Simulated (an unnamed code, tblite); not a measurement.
Cost and result up the ladder for SiH2Me(NHtBu) (C5H15NSi) (22 atoms). Total charge 0; singlet. Geometry: r2SCAN-D4/def2-SVP.

```csv
atom,x (Å),y (Å),z (Å)
Si1,-0.787,0.259,-1.683
H2,-1.121,-1.118,-2.164
H3,-2.099,0.887,-1.292
C4,-0.024,1.259,-3.073
H5,-0.699,1.296,-3.943
H6,0.928,0.814,-3.402
H7,0.172,2.298,-2.761
N8,0.392,0.199,-0.404
C9,0.222,-0.322,0.960
C10,-0.712,-1.534,0.916
C11,1.597,-0.751,1.487
C12,-0.374,0.756,1.881
H13,1.088,0.942,-0.435
H14,-0.835,-1.961,1.923
H15,-1.715,-1.255,0.550
H16,-0.308,-2.314,0.252
H17,2.032,-1.523,0.834
H18,1.527,-1.149,2.512
H19,2.290,0.108,1.508
H20,-1.363,1.076,1.513
H21,0.280,1.644,1.909
H22,-0.492,0.390,2.914
```

The unnamed code on 2 threads of AMD EPYC 7R13 on a shared host and a share (18 GiB) of an NVIDIA H100 80GB HBM3; xTB runs through tblite. Times are rough, summed over both states, and most runs start from the orbitals of an earlier one. PBE0-D4/def2-TZVP serves as the yardstick here, not as an exact answer. The other state is a triplet.

The xTB rows come from tblite.

xTB has no spin-polarisation term.

| level | functions | wall time | vertical triplet (eV) | difference from PBE0-D4/def2-TZVP (eV) |
| --- | --- | --- | --- | --- |
| GFN2-xTB | 48 | - | 6.36 | 0.69 |
| GFN1-xTB | 63 | - | 6.96 | 1.29 |
| r2SCAN-D4/def2-TZVP | 313 | 5 s | 5.50 | -0.17 |
| PBE-D4/def2-TZVP | 313 | 5 s | 5.33 | -0.34 |
| PBE0-D4/def2-TZVP | 313 | 5.9 s | 5.67 | 0.00 |
